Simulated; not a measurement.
Molecule: AsF3, charge 0, multiplicity 3. SMILES of the parent species: F[As](F)F
Geometry: optimised at B3LYP-D3(BJ)/def2-TZVP.

Parts of the frozen-core correlation energy in 6-31G* (hartree). Frozen orbitals: 17; correlated occupied orbitals by spin: 14 and 12; virtual: 49 and 51.

```json
[
 {"term": "reference (HF)", "value": "-2532.15825"},
 {"term": "MP2 opposite-spin", "value": "-0.43506"},
 {"term": "MP2 same-spin", "value": "…"},
 {"term": "CCSD correlation", "value": "-0.61833"},
 {"term": "(T)", "value": "…"},
 {"term": "T1 diagnostic", "value": "…"},
 {"term": "largest doubles amplitude", "value": "0.042"},
 {"term": "<S^2> of the reference", "value": "2.034"}
]
```

**Question.** Fill in the missing entries.

**Answer.** 
- MP2 same-spin, value: -0.17539
- (T), value: -0.01435
- T1 diagnostic, value: 0.020
